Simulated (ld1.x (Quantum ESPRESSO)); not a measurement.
# Pseudopotential generation for radium: PAW, PBEsol, scalar-relativistic.

radium, PAW, made with ld1.x (Quantum ESPRESSO) 7.5 (PBEsol, scalar-relativistic). Core [Xe] 4f14 5d10, reference 6s2 6p6 6d0 7s0 7p0 (charge +2). Waves: 6s (bound): rcut 2.30, rcutus 2.75 bohr; 7s (bound, empty): rcut 2.30, rcutus 2.75 bohr; 6p (bound): rcut 3.15, rcutus 3.60 bohr; 7p (bound, empty): rcut 3.15, rcutus 3.60 bohr; 6d (bound, empty): rcut 2.35, rcutus 4.16 bohr; 6d channel at -0.2 Ry: rcut 2.35, rcutus 4.16 bohr; 5f channel at 0.1 Ry: rcut 2.45, rcutus 3.20 bohr; 5f channel at 2.2 Ry: rcut 2.45, rcutus 3.20 bohr. Local part: all-electron potential smoothed inside 2.15 bohr (lloc = -1). Core correction: a·sin(br)/r model core inside 1.35 bohr. Augmentation charge: BESSEL, radius 2.25 bohr.

Poles of the logarithmic derivatives, all-electron (AE) and pseudo (PS). s: poles at -3.5, -0.4, 2.8 (AE) and -3.5, -0.4, 1.0, 3.0 (PS) Ry. p: poles at -2.1, 0.4, 3.9 (AE) and -2.9, -2.1, 0.3, 3.3 (PS) Ry. d: poles at -0.6, 1.8 (AE) and -2.7, -0.6, 1.3 (PS) Ry. f: poles at -0.5, 1.1, 3.9 (AE) and -0.3, 1.1, 4.3 (PS) Ry. Test radius 4.50 bohr.

* Configuration tests: 1 of 7 tests not solved or not reliable; not counted: 6s2 6p6 6d0.5 7s1.5 7p0 (solver errors, printed error -467 eV)
* Lowest eigenvalue of the overlap operator: -0.41 (d channel); it is negative, so in a basis up to 400 Ry S is not positive definite and the file is unfit for use

The ghost test of this file was not conclusive. Its overlap operator is not positive definite in a basis up to 400 Ry (lowest eigenvalue p -0.19, d -0.41), so the file is unfit for use: the generalised eigenproblem breaks down once the basis is large enough, and its test numbers describe a broken file.

The run behind this needed 5.3 s of wall time on one thread (processor not recorded).
